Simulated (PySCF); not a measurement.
Distorted geometries of [Yb(C4H4)]+

[Yb(C4H4)]+ (singlet in the valence; each metal's 4f electrons, 13 of them, lie in its core potential, out of spins and levels). PySCF 2.14.0, RKS PBE0, Yb lcecp-1-SVP with ECP59, C def2-SVP, H def2-SVP; non-relativistic Hamiltonian with scalar-relativistic core potentials where named; density fitting; no spin-orbit coupling. Relaxed geometry:

```xyz
9

Yb    0.0000    0.0000   -0.3836
C     1.0279    0.0000    1.7048
C     0.0000    1.0279    1.7048
C    -1.0279    0.0000    1.7048
C     0.0000   -1.0279    1.7048
H     2.1116    0.0000    1.8434
H     0.0000    2.1116    1.8434
H    -2.1116    0.0000    1.8434
H     0.0000   -2.1116    1.8434
```

Question: Order these distorted geometries by energy above the relaxed one, lowest first.
A.
```xyz
9

Yb   -0.0028   -0.0457   -0.4196
C     1.0254    0.0285    1.6629
C    -0.0011    1.0649    1.6878
C    -1.0364    0.0027    1.6868
C    -0.0473   -0.9973    1.7737
H     2.1251    0.0593    1.7908
H     0.0560    2.0734    1.8836
H    -2.1627   -0.0337    1.8618
H     0.0438   -2.1521    1.8813
```
B.
```xyz
9

Yb    0.0271   -0.0554   -0.3789
C     0.9103    0.0265    1.7416
C     0.0072    0.9928    1.6274
C    -1.0242    0.1188    1.6325
C     0.0811   -1.0219    1.8060
H     2.0896    0.0314    1.8485
H     0.0029    2.0212    1.8465
H    -2.0468    0.0504    1.8310
H    -0.0472   -2.1638    1.8544
```
C.
```xyz
9

Yb    0.0089   -0.0033   -0.3837
C     1.0117    0.0174    1.7196
C     0.0532    1.0412    1.7132
C    -1.0811   -0.0163    1.6850
C     0.0481   -1.0750    1.6507
H     2.1055    0.0422    1.8722
H     0.0092    2.0348    1.8450
H    -2.1437    0.0347    1.8170
H    -0.0117   -2.0756    1.8901
```

Answer: A (0.35 eV), C (0.57 eV), B (1.49 eV).

Question: Which forces (eV/Å) act in the one that lies 0.57 eV up?

Answer: 
```
Yb  -0.37 -0.15 -0.26
C    1.28 -1.01  0.69
C   -2.84 -5.17 -0.17
C    4.13  0.71 -0.95
C   -1.54  4.34 -0.29
H   -0.30 -0.09 -0.24
H    0.12  4.12  0.48
H   -0.73 -0.16  0.23
H    0.25 -2.59  0.50
```
Forces carry noise of the integration grid, about 0.01 to 0.03 eV/Å.

An lcecp potential fixes the number of 4f electrons, so in runs with it no electron can move into or out of that shell.

Timing: 4 timed runs behind this (inputs of 9 atoms) took 5.4 to 41 s of wall time each, on 2 threads of AMD EPYC 7B13 (Zen 3). The hosts were shared with other jobs.
